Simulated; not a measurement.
The numbers below are computed, except where a source is named.
Task: Excited configurations of the francium ion Fr+: one electron is placed in a higher orbital outside [Hg] 6p5. The ground configuration is [Rn]. Code: a radial shooting solver on a logarithmic mesh with Libxc functionals. Model: scalar-relativistic Kohn-Sham, PBE, spin-unpolarised, spherical densities, finite nucleus; Fermi nuclear charge, rms radius 5.6951 fm. Excitation = E - E(ground); binding = E(ion) - E, where the ion is the core of charge +2; n* = 2/sqrt(2 binding) in atomic units, and the quantum defect is n - n*.

| outer orbital | excitation (eV) | binding (eV) | n* | quantum defect | eigenvalue (eV) | <r> (bohr) |
|---|---|---|---|---|---|---|
| 6d | 13.860 | 8.190 | 2.578 | 3.422 | -5.359 | 3.853 |
| 6f | 18.913 | 3.137 | 4.165 | 1.835 | -2.260 | 10.29 |
| 7s | 12.251 | 9.799 | 2.357 | 4.643 | -7.458 | 4.439 |
| 7p | 15.142 | 6.908 | 2.807 | 4.193 | -5.243 | 5.782 |
| 7d | 17.841 | 4.209 | 3.596 | 3.404 | -3.200 | 8.724 |
| 7f | 19.904 | 2.146 | 5.036 | 1.964 | -1.648 | 16.78 |

Estimate the row for 5f.

Result: excitation (eV) 17.793; binding (eV) 4.257; n* 3.576; quantum defect 1.424; eigenvalue (eV) -2.396; <r> (bohr) 5.900. The Delta-SCF ionisation energy is 22.050 eV (NIST Atomic Spectra Database: 22 eV, semi-empirical). Self-interaction in the functional shifts the binding energies and quantum defects, so they are the method's values and not measured ones. Spin polarisation and multiplet splitting are left out, so open shells lie too high by an amount that depends on their filling. Spin-orbit splitting is averaged out at the scalar-relativistic level.

Beside tabulated values, note that spin-unpolarised runs miss the spin-polarisation part of the exchange energy of open shells, and scalar-relativistic runs lack spin-orbit coupling.

Cost: 9 timed runs behind this needed 0.16 to 0.23 s of wall time each (median 0.17 s), on one thread (processor not recorded).
